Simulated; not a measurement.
Stepwise reaction of `[CH3][Hf]([CH3])([CH3])[F]` with hydrogen fluoride, as a gas-phase model of exchange steps in deposition or etching. ΔE in kJ/mol; ΔG adds harmonic PBE0-D4 terms to CCSD(T)/CBS, at 1 bar.

Gas-phase electronic energies from the program, PBE0-D4/def2-TZVP geometries. CCSD(T)/CBS is the MP2 limit (def2-TZVPP, def2-QZVPP) plus CCSD(T) − MP2 in def2-TZVPP, frozen cores. This one scheme is used for every species. DFT in def2-TZVPP. B3LYP here is the variant with VWN-RPA as its local correlation; programs differ in this. Elements past krypton have def2 core potentials. For Hf outer-core shells are correlated without core-valence functions, which leaves a few kJ/mol of doubt a bond.

```json
{"step": "1", "reaction": "`[CH3][Hf]([CH3])([CH3])[F]` + H–F → `[CH3][Hf]([CH3])([F])[F]` + CH₄", "PBE-D4": "-242.4", "B3LYP-D4": "-250.0", "ωB97M-V": "-246.5", "CCSD(T)/CBS": "-236.6", "ΔG(500 K)": "-212.9"}
{"step": "2", "reaction": "`[CH3][Hf]([CH3])([F])[F]` + H–F → `[CH3][Hf]([F])([F])[F]` + CH₄", "PBE-D4": "-232.1", "B3LYP-D4": "-239.2", "ωB97M-V": "-235.2", "CCSD(T)/CBS": "-226.3", "ΔG(500 K)": "-202.5"}
```

Problem. Give the row of step 3, `[CH3][Hf]([F])([F])[F]` + H–F → `[F][Hf]([F])([F])[F]` + CH₄. (Estimate.)

Solution. The calculation gave: 
```csv
step,reaction,PBE-D4,B3LYP-D4,ωB97M-V,CCSD(T)/CBS,ΔG(500 K)
3,`[CH3][Hf]([F])([F])[F]` + H–F → `[F][Hf]([F])([F])[F]` + CH₄,-217.5,-225.1,-220.9,-212.0,-192.8
```

Problem. By hand: ΔE of the 3 steps together at CCSD(T)/CBS.

Solution. (-236.6) + (-226.3) + (-212.0) = -674.9 kJ/mol, or -225.0 kJ/mol a step.

In ΔE each step is higher than the one before. All are downhill at CCSD(T)/CBS. ΔG lies between -212.9 and -192.8 kJ/mol a step. PBE-D4 differs from CCSD(T)/CBS by -5.8 to -5.5 kJ/mol a step. Only this route is followed, and other bonds may react first. Isolated molecules leave out the surface, adducts and barriers. Largest T1 diagnostic: 0.016.

Wall times of runs on species here (2 to 14 atoms): PBE-D4/def2-TZVPP single point (6 runs), 0.2 to 3.7 s each on 2 to 4 threads; B3LYP-D4/def2-TZVPP single point (6 runs), 0.25 to 7 s each on 2 to 4 threads; B97M-V/def2-TZVPP single point (6 runs), 0.45 to 11 s each on 2 to 4 threads; wB97M-V/def2-TZVPP single point (6 runs), 0.55 to 14 s each on 2 to 4 threads; MP2/def2-QZVPP single point (4 runs), 5.5 to 20 s each on 4 threads; CCSD(T)/def2-TZVPP single point (6 runs), 0.25 s to 11 min each on 2 to 4 threads. They ran on AMD EPYC 9R45 or Arm Neoverse V2 (where recorded). Some hosts were shared, and the program was a development build.
